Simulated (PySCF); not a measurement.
Two species compared at the same levels of theory.

First species: 3-chloro-1-butene, C4H7Cl.
InChI=1S/C4H7Cl/c1-3-4(2)5/h3-4H,1H2,2H3/t4-/m0/s1

Second species: C₇H₁₀N₂.
Bonds: C1–N2, N2–C3, N2–C4, C4–C5 (aromatic), C5–C6 (aromatic), C6–C7 (aromatic), C7–C8 (aromatic), C8–N9 (aromatic), C4–N9 (aromatic). Hydrogens: H10, H11, H12 on C1; H13, H14, H15 on C3; H16 on C5; H17 on C6; H18 on C7; H19 on C8.

Levels: CAM-B3LYP/def2-SVPD for dipole moment, HOMO energy, LUMO energy, HOMO–LUMO gap, static isotropic polarisability and electronic spatial extent ⟨r²⟩ about the centre of nuclear charge; TDDFT CAM-B3LYP/def2-SVPD for lowest singlet excitation; TDA CAM-B3LYP/def2-SVPD for lowest triplet excitation (Tamm–Dancoff); ΔSCF CAM-B3LYP/def2-SVPD for vertical ionisation energy; PBE0-D3(BJ)/def2-SVP for rotational constant A and rotational constant C. Geometries: PBE0-D3(BJ)/def2-SVP. Each species is one conformer at its optimised geometry, gas phase, non-relativistic unless stated; the electronic structure was computed with PySCF and density fitting.

The conformers computed, where there is a choice (atom-mapped SMILES and torsion angles):
- `[CH2:1]=[CH:2][C@H:3]([CH3:4])[Cl:5]`: C1–C2–C3–C4 -122°
- `[CH3:1][N:2]([CH3:3])[c:4]1[cH:5][cH:6][cH:7][cH:8][n:9]1`: C1–N2–C4–C5 0°

**Question.** Which has the higher T1 energy?

**Answer.** The first: 4.29 eV against 3.62 eV, a difference of 0.67 eV.

**Question.** Which of the two has the higher HOMO energy, and by how much?

**Answer.** The second: -6.93 eV against -9.20 eV, a difference of 2.27 eV.

**Question.** Which of the two has the higher S1 energy, and by how much?

**Answer.** The first: 6.77 eV against 4.55 eV, a difference of 2.22 eV.

**Question.** Which of the two has the higher HOMO–LUMO gap, and by how much?

**Answer.** The first: 9.82 eV against 7.55 eV, a difference of 2.27 eV.

**Question.** Which of the two has the higher dipole moment, and by how much?

**Answer.** The first: 2.19 D against 1.86 D, a difference of 0.33 D.

**Question.** Which of the two has the higher rotational constant A, and by how much?

**Answer.** The first: 5.653 GHz against 3.591 GHz, a difference of 2.062 GHz.

**Question.** Which of the two has the higher rotational constant C, and by how much?

**Answer.** The first: 2.033 GHz against 0.952 GHz, a difference of 1.081 GHz.

**Question.** Which has the higher static isotropic polarisability?

**Answer.** The second: 101.0 au against 65.7 au, a difference of 35.3 au.

On the first: No computed singlet falls in the visible range (750 to 380 nm, 1.65 to 3.26 eV); S1 lies 3.51 eV above its blue end. S1 lies 3.05 eV below the HOMO–LUMO gap; its leading configuration is HOMO→LUMO, weight 0.54, beside HOMO−2→LUMO, weight 0.31.

On the second: S1 lies 3.00 eV below the HOMO–LUMO gap; its leading configuration is HOMO→LUMO, weight 0.95. The ΔSCF ionisation energy exceeds −ε(HOMO) by 0.56 eV with CAM-B3LYP.

Wall times with 12 to 19 atoms in the input: PBE0-D3(BJ)/def2-SVP geometry optimisation (2 runs), 19 s to 2.2 min each; TDDFT CAM-B3LYP/def2-SVPD (2 runs), 1.9 to 4.4 min each. They ran on one thread (processor not recorded). This isn't a like-for-like benchmark.
